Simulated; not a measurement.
CH6BClSi, SMILES `B[SiH2]CCl`. Total charge 0; spin multiplicity 1.

```xyz
10

B     1.195    0.923   -0.322
Si   -0.581    0.111   -0.825
C    -0.604   -0.896    0.806
Cl    0.684    0.063    1.665
H     2.186    0.300   -0.577
H     1.318    2.089   -0.086
H    -1.778    1.000   -0.830
H    -0.705   -0.801   -1.998
H    -0.224   -1.913    0.733
H    -1.493   -0.875    1.434
```

Problem. Give the diagnostics of a CCSD(T)/def2-TZVPP run (frozen core, the Gaussian-basis code of the program). (Estimate.)

Solution. The program gave: T1 = 0.0114, largest single amplitude 0.013, largest double 0.017, (T) share of the correlation energy 4.0 %, 9 CCSD cycles. The RHF solution is stable towards an unrestricted one. T1 lies under the customary mark of 0.02 for closed shells.
